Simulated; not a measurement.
Reactions of C3H10SSi (`CCC[SiH2]S`).

Computed with an electronic-structure code on PBE0-D4/def2-TZVP structures; ΔE is electronic, products minus reactants. CBS: MP2 limit from def2 TZ/QZ plus the TZ coupled-cluster correction, frozen cores. This one scheme is used for every species. Functionals use def2-TZVPP. For Ge outer-core shells are correlated without core-valence functions, which leaves a few kJ/mol of doubt a bond. Scalar relativity is left out up to krypton. One conformer a species, not always the lowest.

```csv
reaction,ωB97M-V (kJ/mol),PBE-D4 (kJ/mol),ωB97X-V (kJ/mol),B2PLYP (kJ/mol)
`CCC[SiH2]S` + `[OH][AlH2]` → `[AlH2][O][SiH2]S` + `CCC`,-123,-111,-124,-131
`CCC[SiH2]S` + `C#CCCCC` → `CCCC#CCCCC` + `[SiH3]S`,19,14,15,15
`CCC[SiH2]S` + H₂O → `O[SiH2]S` + `CCC`,-103,-94,-104,-112
`CCC[SiH2]S` + `BO` → `BO[SiH2]S` + `CCC`,-92,-80,-93,-100
`CCC[SiH2]S` + H–F → `FC[SiH2]S` + `CC`,61,59,57,56
`CCC[SiH2]S` + H₂S → `S[SiH2]S` + `CCC`,-60,-63,-61,-65
`CCC[SiH2]S` + `[OH][Ge][Cl]` → `C[O][Ge][Cl]` + `CC[SiH2]S`,56,51,53,50
`CCC[SiH2]S` + `CCCCC#N` → `CCCCCCCC#N` + `[SiH3]S`,42,45,39,41
`CCC[SiH2]S` + `C#CNCN` → `C#CN(C)CN` + `CC[SiH2]S`,18,17,17,17
`CCC[SiH2]S` + `O[SiH3]` → `[SiH3]OC[SiH2]S` + `CC`,59,56,56,56
```

Task: Give the CCSD(T)/CBS values in the same order. (An estimate is asked.)

Result: Computed: -124, 19, -99, -93, 75, -61, 57, 41, 19, 64 kJ/mol.

Largest T1 diagnostic: 0.015, for `C[O][Ge][Cl]`.

Wall times of runs on species here (2 to 25 atoms): PBE-D4/def2-TZVPP single point (25 runs), 0.2 to 23 s each on 2 to 5 threads, plus one NVIDIA H100 GPU for 5 of the runs; PBE0-D4/def2-TZVP vibrational analysis (20 runs), 0.8 s to 4.9 min each on 2 to 4 threads, plus one NVIDIA H100 GPU for 2 of the runs. They ran on various AMD EPYC, Arm Neoverse and Intel Xeon processors (where recorded). Some hosts and some GPUs were shared, and the program was a development build.
